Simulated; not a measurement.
Species: In I. Configuration: [Kr] 4d9.75 5s2 5p1 6s0.25 (fractional occupations, a model configuration).

All-electron calculation, Dirac Kohn-Sham, PBEsol, spin-unpolarised, spherical densities, point nucleus; open shells are shared between the two j in proportion to 2j + 1. Program: a radial shooting solver on a logarithmic mesh with Libxc functionals.

Energy parts (eV):
total: -160012.752
kinetic: 168128.781
electron-nucleus: -388276.510
Hartree: 64409.383
exchange-correlation: -4274.405

Orbitals (lengths in bohr, moments of r in powers of bohr; <r^-3> diverges for s and p1/2; r(max) is where P^2 peaks):
| orbital | occ. | eigenvalue (eV) | <r^2> | r(max) | <r^-3> | small-component weight |
|---|---|---|---|---|---|---|
| 1s1/2 | 2 | -27724.64 | 0.001195 | 0.01922 | - | 3.23e-02 |
| 2s1/2 | 2 | -4152.650 | 0.01943 | 0.1088 | - | 6.81e-03 |
| 2p1/2 | 2 | -3873.290 | 0.01446 | 0.08385 | - | 6.84e-03 |
| 2p3/2 | 4 | -3662.589 | 0.01577 | 0.08829 | 4017 | 6.54e-03 |
| 3s1/2 | 2 | -790.0174 | 0.1391 | 0.3159 | - | 1.95e-03 |
| 3p1/2 | 2 | -677.2876 | 0.1341 | 0.3022 | - | 1.90e-03 |
| 3p3/2 | 4 | -639.2281 | 0.1428 | 0.3123 | 738.9 | 1.82e-03 |
| 3d3/2 | 4 | -439.6940 | 0.1236 | 0.2564 | 115.3 | 1.70e-03 |
| 3d5/2 | 6 | -431.8929 | 0.1262 | 0.2594 | 107.9 | 1.68e-03 |
| 4s1/2 | 2 | -122.0220 | 0.8130 | 0.7695 | - | 5.18e-04 |
| 4p1/2 | 2 | -85.1450 | 0.9266 | 0.7987 | - | 4.58e-04 |
| 4p3/2 | 4 | -78.4470 | 0.9904 | 0.8235 | 129.9 | 4.33e-04 |
| 4d3/2 | 3.9 | -21.4399 | 1.621 | 0.9236 | 13.30 | 2.86e-04 |
| 4d5/2 | 5.85 | -20.5650 | 1.669 | 0.9337 | 12.28 | 2.79e-04 |
| 5s1/2 | 2 | -9.5883 | 7.354 | 2.121 | - | 6.25e-05 |
| 5p1/2 | 0.333333 | -3.7170 | 13.33 | 2.652 | - | 3.43e-05 |
| 5p3/2 | 0.666667 | -3.3557 | 14.67 | 2.771 | 6.886 | 3.11e-05 |
| 6s1/2 | 0.25 | -0.7885 | 99.55 | 7.901 | - | 4.46e-06 |
| 6p1/2 | 0 | -0.2734 | 214.4 | 11.47 | - | 2.08e-06 |

The highest occupied level is 6s1/2 at -0.789 eV. The density falls to 0.001 e/bohr^3 at r = 4.56 bohr. Summed over all electrons, <r^2> = 79.85 bohr^2, which gives a Langevin (diamagnetic) susceptibility term of -63.2 x 10^-6 cm^3/mol.

Time and hardware: the calculation behind this needed 0.23 s on one thread (processor not recorded).
